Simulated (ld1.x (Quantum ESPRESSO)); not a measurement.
**Logarithmic derivatives: nickel (Ni), PAW**

* Element: nickel
* Generator: ld1.x (Quantum ESPRESSO) 7.5
* Type: PAW
* Functional: LDA (PZ)
* Relativity: scalar-relativistic
* Frozen core: [Ne]
* Valence charge: 18
* Reference configuration: 3s2 3p6 3d8 4s2 4p0
* Partial waves: 3s (bound): rcut 1.35, rcutus 1.60 bohr; 4s (bound): rcut 1.35, rcutus 1.60 bohr; 3p (bound): rcut 1.10, rcutus 1.20 bohr; 4p (bound, empty): rcut 1.10, rcutus 1.20 bohr; 3d (bound): rcut 1.30, rcutus 1.45 bohr; 3d channel at 1.6 Ry: rcut 1.30, rcutus 1.45 bohr
* Local potential: all-electron potential smoothed inside 1.50 bohr (lloc = -1)
* Core correction: Bessel-smoothed model core, default radius (core density twice the valence density)
* Augmentation charge: GAUSS, radius 0.95 bohr

The phase is arctan(r·u′/u) with u = r·R(r), unwrapped; energies in Ry, scanned from -10 to 5 Ry. A pole is an energy at which the radial function vanishes at the test radius. The pseudo phase is shifted by a multiple of π to meet the all-electron one at the reference energy, and phase errors are pseudo minus all-electron; the curves can meet again beyond the range given. Levels narrower than the energy grid can be missing from the lists of poles.

| channel | radius (bohr) | reference energy (Ry) | poles, all-electron | poles, pseudo | unbroken range about the reference energy with phases within 0.05 rad | phase error 1 Ry above the reference energy (rad) |
| --- | --- | --- | --- | --- | --- | --- |
| s | 1.75 | -0.43 | -8.00 | -9.89, -8.03, 3.11 | -4.4 to 0.2 | -0.124 |
| p | 1.75 | -0.10 | -5.03 | -5.03 | the whole range | -0.000 |
| d | 1.75 | -0.67 | -0.12 | -0.12 | the whole range | +0.000 |

The ghost test of this file was not conclusive. Its overlap operator is not positive definite in a basis up to 400 Ry (lowest eigenvalue s -0.84), so the file is unfit for use: the generalised eigenproblem breaks down once the basis is large enough, and its test numbers describe a broken file.

Phases in the p channel:

```tsv
E (Ry)	all-electron	pseudo
-10.00	1.374	1.374
-9.76	1.371	1.371
-9.52	1.367	1.367
-9.28	1.363	1.363
-9.04	1.359	1.359
-8.80	1.355	1.355
-8.56	1.351	1.351
-8.32	1.345	1.345
-8.08	1.340	1.340
-7.84	1.333	1.333
-7.60	1.326	1.326
-7.36	1.318	1.318
-7.12	1.308	1.308
-6.88	1.296	1.296
-6.64	1.280	1.280
-6.40	1.258	1.258
-6.16	1.225	1.225
-5.92	1.165	1.165
-5.68	1.015	1.015
-5.44	0.141	0.141
-5.20	-1.385	-1.385
-4.96	-1.612	-1.612
-4.72	-1.689	-1.689
-4.48	-1.730	-1.730
-4.24	-1.757	-1.757
-4.00	-1.778	-1.778
-3.76	-1.795	-1.795
-3.52	-1.810	-1.810
-3.28	-1.824	-1.824
-3.04	-1.838	-1.838
-2.80	-1.852	-1.852
-2.56	-1.866	-1.866
-2.32	-1.881	-1.881
-2.08	-1.897	-1.897
-1.84	-1.914	-1.914
-1.60	-1.933	-1.933
-1.36	-1.954	-1.954
-1.12	-1.977	-1.977
-0.88	-2.003	-2.003
-0.64	-2.032	-2.032
-0.40	-2.067	-2.067
-0.16	-2.107	-2.107
0.08	-2.155	-2.155
0.32	-2.213	-2.213
0.56	-2.284	-2.284
0.80	-2.371	-2.371
1.04	-2.481	-2.481
1.28	-2.619	-2.619
1.52	-2.790	-2.790
1.76	-2.995	-2.996
2.00	-3.224	-3.225
2.24	-3.457	-3.458
2.48	-3.669	-3.670
2.72	-3.849	-3.850
2.96	-3.994	-3.996
3.20	-4.110	-4.111
3.44	-4.203	-4.204
3.68	-4.277	-4.278
3.92	-4.337	-4.338
4.16	-4.388	-4.388
4.40	-4.429	-4.431
4.64	-4.465	-4.466
4.88	-4.496	-4.497
```

Run time: the run behind this took 2.5 s of wall time on one thread (processor not recorded).
